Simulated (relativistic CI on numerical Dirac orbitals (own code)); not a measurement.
**Level scheme of Fl LI**

Method of calculation: Dirac-Coulomb-Breit CI, orbitals from a KLI potential per configuration, a model potential for QED, unscaled Slater integrals (own radial code, finite nucleus).

CI space (outside the closed core [Kr] 4d10): 4f14 5s2 5p2, 4f14 5s2 5p 5d, 4f14 5s 5p3, 4f14 5s2 5d2, 4f14 5p4, 4f14 5s2 5p 5f, 4f14 5s 5p2 5d, 4f14 5s2 5p 5g, 4f14 5s2 5f2, 4f14 5s 5p2 5f, 4f14 5p2 5d2, 4f12 5s2 5p4, 4f14 5s2 5d 5f, 4f14 5s 5p2 5g, 4f14 5s2 5p 6s, 4f14 5s2 5g2. Levels of other configurations are missing.

The lowest level is 4f14 5s2 5p2 3P_0, with 68 % of that term; Hund's rules for 4f14 5s2 5p2 give 3P with J = 0, in agreement.

| No. | Configuration | Term | J | E (eV) | % | Next component (%) | Landé g | jj configuration (%) |
| --- | --- | --- | --- | --- | --- | --- | --- | --- |
| 1 | 4f14 5s2 5p2 | 3P | 0 | 0.000 | 68 | 32 1S |  | 5p1/2^2 (100) |
| 2 | 4f14 5s2 5p2 | 3P | 1 | 301.925 | 100 |  | 1.496 | 5p1/2 5p3/2 (100) |
| 3 | 4f14 5s2 5p2 | 1D | 2 | 305.534 | 66 | 34 3P | 1.164 | 5p1/2 5p3/2 (100) |
| 4 | 4f14 5s 5p3 | 3P° | 2 | 419.607 | 49 | 25 5S° | 1.512 | 5s 5p3/2 (99) |
| 5 | 4f14 5s 5p3 | 1P° | 1 | 433.179 | 30 | 30 3D° | 1.128 | 5s 5p3/2 (97) |
| 6 | 4f14 5s2 5p 5d | 3F° | 2 | 479.023 | 75 | 20 1D° | 0.758 | 5p1/2 5d3/2 (100) |
| 7 | 4f14 5s2 5p 5d | 3D° | 1 | 494.936 | 50 | 31 1P° | 0.839 | 5p1/2 5d3/2 (97) |
| 8 | 4f14 5s2 5p 5d | 3P° | 2 | 538.667 | 47 | 34 3D° | 1.288 | 5p1/2 5d5/2 (99) |
| 9 | 4f14 5s2 5p 5d | 3F° | 3 | 539.185 | 48 | 30 1F° | 1.108 | 5p1/2 5d5/2 (100) |
| 10 | 4f14 5s 5p2 5d | 3D | 1 | 596.937 | 47 | 35 5F | 0.472 | 5s 5p1/2^2 5d3/2 (100) |
| 11 | 4f14 5s 5p2 5d | 3D | 2 | 600.440 | 30 | 16 5F | 1.117 | 5s 5p1/2^2 5d3/2 (99) |
| 12 | 4f14 5s2 5p2 | 3P | 2 | 610.526 | 65 | 34 1D | 1.324 | 5p3/2^2 (99) |
| 13 | 4f14 5s2 5p2 | 1S | 0 | 619.034 | 67 | 32 3P |  | 5p3/2^2 (99) |
| 14 | 4f14 5s 5p2 5d | 3D | 3 | 654.005 | 38 | 17 5D | 1.338 | 5s 5p1/2^2 5d5/2 (99) |
| 15 | 4f14 5s 5p2 5d | 3F | 2 | 660.847 | 26 | 26 3D | 1.042 | 5s 5p1/2^2 5d5/2 (99) |
| 16 | 4f14 5s 5p3 | 3D° | 2 | 716.106 | 50 | 47 5S° | 1.556 | 5s 5p1/2 5p3/2^2 (99) |
| 17 | 4f14 5s 5p3 | 3D° | 3 | 725.499 | 98 | 1 4f14 5s2 5p 5d 3D° | 1.325 | 5s 5p1/2 5p3/2^2 (98) |
| 18 | 4f14 5s 5p3 | 3P° | 0 | 730.397 | 97 | 3 4f14 5s2 5p 5d 3P° |  | 5s 5p1/2 5p3/2^2 (97) |
| 19 | 4f14 5s 5p3 | 3S° | 1 | 738.943 | 30 | 29 3P° | 1.311 | 5s 5p1/2 5p3/2^2 (98) |
| 20 | 4f14 5s 5p3 | 1D° | 2 | 739.213 | 74 | 15 3D° | 1.092 | 5s 5p1/2 5p3/2^2 (96) |
| 21 | 4f14 5s 5p3 | 3P° | 1 | 740.194 | 37 | 24 3S° | 1.339 | 5s 5p1/2 5p3/2^2 (99) |
| 22 | 4f14 5s2 5p 5f | 3G | 3 | 751.539 | 73 | 19 1F | 0.819 | 5p1/2 5f5/2 (99) |
| 23 | 4f14 5s2 5p 5f | 3F | 2 | 757.703 | 45 | 32 1D | 0.882 | 5p1/2 5f5/2 (99) |
| 24 | 4f14 5s2 5p 5f | 3D | 3 | 770.061 | 53 | 29 3F | 1.200 | 5p1/2 5f7/2 (99) |
| 25 | 4f14 5s2 5p 5f | 3G | 4 | 770.078 | 43 | 31 1G | 1.080 | 5p1/2 5f7/2 (99) |
| 26 | 4f14 5s2 5p 5d | 3D° | 2 | 795.147 | 50 | 22 1D° | 1.051 | 5p3/2 5d3/2 (96) |
| 27 | 4f14 5s2 5p 5d | 3P° | 0 | 797.047 | 97 | 2 4f14 5s 5p3 3P° |  | 5p3/2 5d3/2 (97) |
| 28 | 4f14 5s2 5p 5d | 3F° | 3 | 797.221 | 50 | 36 1F° | 1.081 | 5p3/2 5d3/2 (98) |
| 29 | 4f14 5s2 5p 5d | 3P° | 1 | 797.566 | 56 | 37 3D° | 1.095 | 5p3/2 5d3/2 (98) |
| 30 | 4f14 5s2 5p 5d | 3F° | 4 | 836.566 | 100 |  | 1.245 | 5p3/2 5d5/2 (100) |
| 31 | 4f14 5s2 5p 5d | 3P° | 2 | 842.858 | 44 | 42 1D° | 1.228 | 5p3/2 5d5/2 (99) |
| 32 | 4f14 5s2 5p 5d | 3D° | 3 | 854.043 | 64 | 34 1F° | 1.214 | 5p3/2 5d5/2 (98) |
| 33 | 4f14 5p4 | 3P | 2 | 854.931 | 62 | 30 1D | 1.316 | 5p3/2^2 (92) |
| 34 | 4f14 5s2 5p 5d | 1P° | 1 | 856.534 | 62 | 25 3P° | 1.071 | 5p3/2 5d5/2 (98) |
| 35 | 4f14 5p4 | 1S | 0 | 862.787 | 60 | 32 3P |  | 5p3/2^2 (92) |
| 36 | 4f14 5s 5p2 5f | 3F° | 2 | 870.749 | 45 | 32 5G° | 0.649 | 5s 5p1/2^2 5f5/2 (100) |
| 37 | 4f14 5s 5p2 5f | 3F° | 3 | 872.178 | 30 | 14 5G° | 1.062 | 5s 5p1/2^2 5f5/2 (97) |
| 38 | 4f14 5s 5p2 5f | 3F° | 4 | 886.575 | 39 | 17 5D° | 1.253 | 5s 5p1/2^2 5f7/2 (99) |
| 39 | 4f14 5s 5p2 5d | 5D | 0 | 889.144 | 81 | 15 3P |  | 5s 5p1/2 5p3/2 5d3/2 (97) |
| 40 | 4f14 5s 5p2 5d | 5D | 1 | 889.764 | 50 | 23 5F | 1.120 | 5s 5p1/2 5p3/2 5d3/2 (100) |
| 41 | 4f14 5s 5p2 5d | 5F | 2 | 889.913 | 44 | 23 3F | 1.070 | 5s 5p1/2 5p3/2 5d3/2 (97) |
| 42 | 4f14 5s2 5p 6s | 3P° | 0 | 890.672 | 100 |  |  | 5p1/2 6s (100) |
| 43 | 4f14 5s 5p2 5f | 3G° | 3 | 891.408 | 25 | 25 1F° | 1.013 | 5s 5p1/2^2 5f7/2 (97) |
| 44 | 4f14 5s2 5p 6s | 3P° | 1 | 891.678 | 67 | 33 1P° | 1.328 | 5p1/2 6s (100) |
| 45 | 4f14 5s 5p2 5d | 5F | 3 | 893.078 | 42 | 35 3F | 1.123 | 5s 5p1/2 5p3/2 5d3/2 (98) |
| 46 | 4f14 5s 5p2 5d | 3G | 4 | 901.329 | 33 | 27 3F | 1.154 | 5s 5p1/2 5p3/2 5d3/2 (97) |
| 47 | 4f14 5s 5p2 5d | 3F | 2 | 907.595 | 62 | 14 3P | 0.950 | 5s 5p1/2 5p3/2 5d3/2 (96) |
| 48 | 4f14 5s 5p2 5d | 3D | 3 | 909.279 | 28 | 23 1F | 1.179 | 5s 5p1/2 5p3/2 5d3/2 (98) |
| 49 | 4f14 5s 5p2 5d | 3P | 1 | 910.382 | 20 | 19 3D | 1.288 | 5s 5p1/2 5p3/2 5d3/2 (99) |
| 50 | 4f14 5s 5p2 5d | 3D | 2 | 911.261 | 32 | 22 3P | 1.345 | 5s 5p1/2 5p3/2 5d3/2 (96) |
| 51 | 4f14 5s 5p2 5d | 3D | 1 | 912.941 | 38 | 20 5P | 1.186 | 5s 5p1/2 5p3/2 5d3/2 (99) |
| 52 | 4f14 5s 5p2 5d | 3G | 3 | 913.023 | 33 | 25 3F | 1.041 | 5s 5p1/2 5p3/2 5d3/2 (98) |
| 53 | 4f14 5s 5p2 5d | 3D | 1 | 923.356 | 41 | 24 3P | 0.987 | 5s 5p1/2 5p3/2 5d3/2 (97) |
| 54 | 4f14 5s 5p2 5d | 3F | 2 | 925.937 | 32 | 25 1D | 0.997 | 5s 5p1/2 5p3/2 5d3/2 (94) |
| 55 | 4f14 5s 5p2 5d | 3P | 0 | 926.662 | 74 | 18 1S |  | 5s 5p1/2 5p3/2 5d3/2 (92) |
| 56 | 4f14 5s 5p2 5d | 5D | 4 | 937.659 | 46 | 34 5F | 1.384 | 5s 5p1/2 5p3/2 5d5/2 (100) |
| 57 | 4f14 5s 5p2 5d | 3G | 5 | 947.827 | 63 | 36 5F | 1.267 | 5s 5p1/2 5p3/2 5d5/2 (99) |
| 58 | 4f14 5s 5p2 5d | 3P | 2 | 948.080 | 34 | 17 5P | 1.370 | 5s 5p1/2 5p3/2 5d5/2 (98) |
| 59 | 4f14 5s 5p2 5d | 3F | 3 | 953.850 | 43 | 20 5P | 1.271 | 5s 5p1/2 5p3/2 5d5/2 (97) |
| 60 | 4f14 5s 5p2 5d | 3D | 3 | 957.931 | 59 | 14 1F | 1.287 | 5s 5p1/2 5p3/2 5d5/2 (98) |
| 61 | 4f14 5s 5p2 5d | 3P | 1 | 958.407 | 35 | 32 3D | 1.146 | 5s 5p1/2 5p3/2 5d5/2 (96) |
| 62 | 4f14 5s 5p2 5d | 1G | 4 | 959.401 | 43 | 35 3F | 1.141 | 5s 5p1/2 5p3/2 5d5/2 (96) |
| 63 | 4f14 5s 5p2 5d | 1D | 2 | 960.412 | 33 | 21 3P | 1.112 | 5s 5p1/2 5p3/2 5d5/2 (95) |
| 64 | 4f14 5s 5p2 5d | 3D | 3 | 963.301 | 44 | 27 3F | 1.264 | 5s 5p1/2 5p3/2 5d5/2 (98) |
| 65 | 4f14 5s 5p2 5d | 3F | 4 | 966.291 | 64 | 23 3G | 1.201 | 5s 5p1/2 5p3/2 5d5/2 (96) |
| 66 | 4f14 5s 5p2 5d | 3D | 1 | 966.743 | 40 | 30 1P | 0.919 | 5s 5p1/2 5p3/2 5d5/2 (98) |
| 67 | 4f14 5s 5p2 5d | 3P | 0 | 973.052 | 52 | 41 1S |  | 5s 5p1/2 5p3/2 5d5/2 (95) |
| 68 | 4f14 5s 5p2 5d | 3S | 1 | 973.287 | 30 | 27 3P | 1.355 | 5s 5p1/2 5p3/2 5d5/2 (98) |
| 69 | 4f14 5s 5p2 5d | 3D | 2 | 974.431 | 44 | 25 1D | 1.166 | 5s 5p1/2 5p3/2 5d5/2 (97) |
| 70 | 4f14 5s 5p2 5d | 1F | 3 | 974.997 | 47 | 30 3F | 1.070 | 5s 5p1/2 5p3/2 5d5/2 (97) |

Energies count from the lowest computed level; ° marks odd parity. Filled j subshells are mostly left out of the jj labels.

The mean weight of the leading LS term, summed over parents, in these 70 levels is 52 %, and that of the leading jj configuration (from the same eigenvectors) 98 %, so jj coupling describes them better and the LS labels are nominal.

At this charge energies of transitions that change n are usually good to better than 1 %, and those within a shell (Δn = 0) to a few per cent.

LS names give the leading component of a level, which can be under half, so a name can repeat, a term be missing and a line seem to break the LS rules.

Cost: the run behind this took 0.94 s of wall time on one thread (processor not recorded).
